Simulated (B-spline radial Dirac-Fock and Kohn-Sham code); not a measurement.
The computed values come from a radial B-spline solver: configuration-average Dirac-Fock orbitals.

Question: This computed X-ray form factor belongs to an atom or ion in its tabulated ground configuration. Which?

| sin θ/λ (Å⁻¹) | f₀ |
| --- | --- |
| 0.15 | 35.836 |
| 0.2 | 35.709 |
| 0.5 | 34.247 |
| 0.8 | 31.811 |
| 0.9 | 30.851 |
| 1.1 | 28.805 |
| 1.6 | 23.622 |
| 2 | 20.028 |
| 5 | 7.336 |

Answer: Fm⁶⁴⁺, with 36 electrons in [Ar] 3d10 4s2 4p6. f₀ tends to the number of electrons as s goes to zero, which the first rows give only roughly, and the rate of fall reflects the nuclear charge, 100.
